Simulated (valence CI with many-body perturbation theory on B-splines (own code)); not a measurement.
## E1 transitions of Rf70+

Computed by configuration interaction combined with many-body perturbation theory (CI+MBPT): six valence electrons over a frozen Dirac-Fock core [Ar] 3d10, radial functions for each j: 9 s, 9 p, 8 d, 6 f, 3 g, 1 h, with the one-electron correlation potential Σ1 (screened to all orders), the two-electron term Σ2, the three-electron term Σ3, Breit, model QED; selected single and double excitations, second order for the rest, scaled by the run's own slope (own B-spline code, finite nucleus).

No measured spectrum was set against this ion. As an estimate, large intervals hold to a few tenths of a per cent, small ones and those within an open d or f shell to about a per cent. Among the levels kept, up to 680 cm⁻¹ of a level comes from second order outside the variational space, and about a tenth of that is noise between levels of different J, which matters for small intervals.

Lines 51 to 100 of 154 in falling wavelength, among levels below 911.26 eV, chosen from the strongest by gf and those to the six lowest levels. Wavelengths and rates use the calculated energies. Electric multipoles are in the length gauge with retardation, E1 and E2 with the static RPA response of the core. Weak lines are less certain than strong ones. Lines between different terms over intervals too small for the method are left out, as are lines whose strength nearly cancels. The highest levels of a list are the least certain.

Levels are named by their leading jj configuration (3d3/2^4 stands for four electrons in 3d with j = 3/2), which in mixed levels can hold well under half, so a name can repeat and another be missing. Letters in brackets count levels of one name in rising energy.

| λ vac (Å) | Upper | Lower | A (s⁻¹) | log gf | Branch % |
| --- | --- | --- | --- | --- | --- |
| 47.83 | (4s^2 4p1/2 4p3/2^2 4d3/2) J=1 [a] | (4s^2 4p1/2 4p3/2^3) J=1 | 1.11e+10 | -1.94 | 1.0 |
| 47.70 | (4s^2 4p1/2^2 4d3/2 4d5/2) J=2 | (4s^2 4p1/2^2 4p3/2 4d5/2) J=3 | 2.41e+10 | -1.39 | 1.9 |
| 47.61 | (4s^2 4p1/2 4p3/2^2 4d3/2) J=0 | (4s^2 4p1/2 4p3/2^3) J=1 | 8.76e+10 | -1.53 | 97.9 |
| 46.81 | (4s^2 4p1/2^2 4d3/2^2) J=2 | (4s^2 4p1/2^2 4p3/2 4d3/2) J=3 | 3.43e+10 | -1.25 | 28.2 |
| 46.75 | (4s^2 4p1/2^2 4d3/2^2) J=2 | (4s^2 4p1/2^2 4p3/2 4d3/2) J=1 | 4.07e+10 | -1.18 | 33.5 |
| 46.55 | (4s^2 4p1/2^2 4p3/2 4d3/2) J=2 | (4s^2 4p1/2^2 4p3/2^2) J=2 | 4.32e+10 | -1.15 | 100.0 |
| 46.11 | (4s^2 4p1/2^2 4d3/2 4d5/2) J=3 | (4s^2 4p1/2^2 4p3/2 4d5/2) J=2 | 2.84e+10 | -1.20 | 3.0 |
| 45.63 | (4s^2 4p1/2^2 4d3/2^2) J=2 | (4s^2 4p1/2^2 4p3/2 4d3/2) J=2 | 4.64e+10 | -1.14 | 38.2 |
| 45.44 | (4s^2 4p1/2^2 4p3/2 4d3/2) J=1 | (4s^2 4p1/2^2 4p3/2^2) J=2 | 7.20e+10 | -1.17 | 71.0 |
| 45.39 | (4s^2 4p1/2^2 4p3/2 4d3/2) J=3 | (4s^2 4p1/2^2 4p3/2^2) J=2 | 1.31e+10 | -1.55 | 100.0 |
| 45.23 | (4s^2 4p1/2 4p3/2^2 4d3/2) J=2 [b] | (4s^2 4p1/2 4p3/2^3) J=2 | 1.53e+10 | -1.63 | 1.5 |
| 44.96 | (4s^2 4p1/2^2 4d3/2 4d5/2) J=2 | (4s^2 4p1/2^2 4p3/2 4d5/2) J=2 | 1.35e+09 | -2.69 | 0.1 |
| 44.80 | (4s^2 4p1/2^2 4d3/2 4d5/2) J=3 | (4s^2 4p1/2^2 4p3/2 4d5/2) J=4 | 2.62e+10 | -1.26 | 2.8 |
| 44.37 | (4s^2 4p1/2^2 4p3/2 4f5/2) J=2 | (4s^2 4p1/2^2 4p3/2 4d5/2) J=1 | 5.92e+09 | -2.06 | 0.4 |
| 44.29 | (4s^2 4p1/2^2 4d3/2 4d5/2) J=4 | (4s^2 4p1/2^2 4p3/2 4d5/2) J=4 | 6.98e+10 | -0.73 | 16.6 |
| 44.22 | (4s^2 4p1/2 4p3/2^2 4d3/2) J=2 [b] | (4s^2 4p1/2 4p3/2^3) J=1 | 4.32e+09 | -2.20 | 0.4 |
| 44.22 | (4s^2 4p1/2^2 4p3/2 4f5/2) J=3 | (4s^2 4p1/2^2 4p3/2 4d5/2) J=3 | 1.89e+10 | -1.41 | 1.2 |
| 44.21 | (4s^2 4p1/2^2 4d3/2 4d5/2) J=1 | (4s^2 4p1/2^2 4p3/2 4d5/2) J=2 | 5.00e+10 | -1.36 | 3.3 |
| 44.18 | (4s^2 4p1/2^2 4d3/2^2) J=0 | (4s^2 4p1/2^2 4p3/2 4d3/2) J=1 | 1.54e+11 | -1.35 | 100.0 |
| 43.99 | (4s^2 4p1/2^2 4p3/2 4f5/2) J=1 | (4s^2 4p1/2^2 4p3/2 4d5/2) J=1 | 1.21e+10 | -1.98 | 1.0 |
| 43.34 | (4s^2 4p1/2^2 4p3/2 4f5/2) J=2 | (4s^2 4p1/2^2 4p3/2 4d5/2) J=3 | 1.50e+10 | -1.68 | 1.1 |
| 43.18 | (4s^2 4p1/2 4p3/2^2 4d3/2) J=3 [b] | (4s^2 4p1/2 4p3/2^3) J=2 | 5.91e+09 | -1.94 | 0.0 |
| 42.73 | (4s^2 4p1/2 4p3/2^2 4d3/2) J=2 [c] | (4s^2 4p1/2 4p3/2^3) J=2 | 9.67e+08 | -2.88 | 0.0 |
| 42.28 | (4s^2 4p1/2 4p3/2^2 4d3/2) J=1 [b] | (4s^2 4p1/2 4p3/2^3) J=2 | 1.94e+10 | -1.81 | 0.1 |
| 42.09 | (4s^2 4p1/2^2 4p3/2 4f5/2) J=4 | (4s^2 4p1/2^2 4p3/2 4d5/2) J=3 | 4.74e+08 | -2.95 | 0.0 |
| 41.85 | (4s^2 4p1/2^2 4p3/2 4f5/2) J=3 | (4s^2 4p1/2^2 4p3/2 4d5/2) J=2 | 8.15e+08 | -2.82 | 0.0 |
| 41.83 | (4s^2 4p1/2 4p3/2^2 4d3/2) J=2 [c] | (4s^2 4p1/2 4p3/2^3) J=1 | 5.97e+09 | -2.11 | 0.0 |
| 41.40 | (4s^2 4p1/2 4p3/2^2 4d3/2) J=1 [b] | (4s^2 4p1/2 4p3/2^3) J=1 | 1.18e+10 | -2.04 | 0.0 |
| 41.07 | (4s^2 4p1/2^2 4p3/2 4f5/2) J=2 | (4s^2 4p1/2^2 4p3/2 4d5/2) J=2 | 1.17e+10 | -1.83 | 0.9 |
| 40.77 | (4s^2 4p1/2^2 4p3/2 4f5/2) J=3 | (4s^2 4p1/2^2 4p3/2 4d5/2) J=4 | 7.10e+07 | -3.91 | 0.0 |
| 40.75 | (4s^2 4p1/2^2 4p3/2 4f5/2) J=1 | (4s^2 4p1/2^2 4p3/2 4d5/2) J=2 | 8.75e+09 | -2.18 | 0.7 |
| 38.95 | (4s^2 4p1/2^2 4p3/2 4f5/2) J=4 | (4s^2 4p1/2^2 4p3/2 4d5/2) J=4 | 4.25e+09 | -2.06 | 0.2 |
| 38.53 | (4s^2 4p1/2^2 4p3/2 4f7/2) J=3 | (4s^2 4p1/2^2 4p3/2 4d5/2) J=3 | 9.20e+10 | -0.84 | 14.7 |
| 38.34 | (4s^2 4p1/2^2 4p3/2 4f7/2) J=4 | (4s^2 4p1/2^2 4p3/2 4d5/2) J=3 | 2.33e+11 | -0.34 | 36.6 |
| 37.95 | (4s^2 4p1/2 4p3/2^2 4d3/2) J=2 [a] | (4s^2 4p1/2^2 4d3/2^2) J=2 | 2.10e+07 | -4.65 | 0.1 |
| 37.85 | (4s^2 4p1/2^2 4p3/2 4f7/2) J=2 | (4s^2 4p1/2^2 4p3/2 4d5/2) J=1 | 3.40e+11 | -0.44 | 54.8 |
| 37.23 | (4s^2 4p1/2 4p3/2^2 4d3/2) J=3 [a] | (4s^2 4p1/2^2 4d3/2^2) J=2 | 1.41e+08 | -3.69 | 0.1 |
| 37.23 | (4s^2 4p1/2 4p3/2^3) J=1 | (4s^2 4p1/2^2 4p3/2 4d3/2) J=1 | 2.30e+07 | -4.84 | 0.9 |
| 37.10 | (4s^2 4p1/2^2 4p3/2 4f7/2) J=2 | (4s^2 4p1/2^2 4p3/2 4d5/2) J=3 | 1.27e+08 | -3.88 | 0.0 |
| 37.06 | (4s^2 4p1/2 4p3/2^3) J=1 | (4s^2 4p1/2^2 4p3/2 4d3/2) J=0 | 3.07e+07 | -4.72 | 1.2 |
| 36.73 | (4s^2 4p1/2^2 4p3/2 4f7/2) J=3 | (4s^2 4p1/2^2 4p3/2 4d5/2) J=2 | 5.17e+11 | -0.14 | 82.6 |
| 36.58 | (4s^2 4p1/2 4p3/2^3) J=2 | (4s^2 4p1/2^2 4p3/2 4d3/2) J=3 | 2.17e+07 | -4.66 | 1.1 |
| 36.54 | (4s^2 4p1/2 4p3/2^3) J=2 | (4s^2 4p1/2^2 4p3/2 4d3/2) J=1 | 1.73e+08 | -3.76 | 9.1 |
| 36.51 | (4s^2 4p1/2 4p3/2^3) J=1 | (4s^2 4p1/2^2 4p3/2 4d3/2) J=2 | 5.94e+06 | -5.45 | 0.2 |
| 35.93 | (4s^2 4p1/2^2 4p3/2 4f7/2) J=5 | (4s^2 4p1/2^2 4p3/2 4d5/2) J=4 | 6.93e+11 | 0.17 | 100.0 |
| 35.89 | (4s^2 4p1/2^2 4p3/2 4f7/2) J=3 | (4s^2 4p1/2^2 4p3/2 4d5/2) J=4 | 3.71e+09 | -2.30 | 0.6 |
| 35.85 | (4s^2 4p1/2 4p3/2^3) J=2 | (4s^2 4p1/2^2 4p3/2 4d3/2) J=2 | 2.99e+08 | -3.54 | 15.7 |
| 35.72 | (4s^2 4p1/2^2 4p3/2 4f7/2) J=4 | (4s^2 4p1/2^2 4p3/2 4d5/2) J=4 | 1.67e+11 | -0.54 | 26.4 |
| 35.42 | (4s^2 4p1/2^2 4p3/2 4f7/2) J=2 | (4s^2 4p1/2^2 4p3/2 4d5/2) J=2 | 2.65e+11 | -0.60 | 42.8 |
| 35.24 | (4s^2 4p1/2 4p3/2^2 4d3/2) J=1 [b] | (4s^2 4p1/2^2 4d3/2^2) J=0 | 4.33e+08 | -3.62 | 0.0 |

Q: How does gf follow from A for the line at 41.85 Å?

A: gf = 1.4992 × (2J+1)_upper × A / σ², with σ = 2389340 cm⁻¹ and 2J+1 = 7: gf = 0.00150.

The calculation behind this took 9.8 min of wall time on one thread of Intel Xeon at 2.3 GHz. The host was shared, so the time is rough.
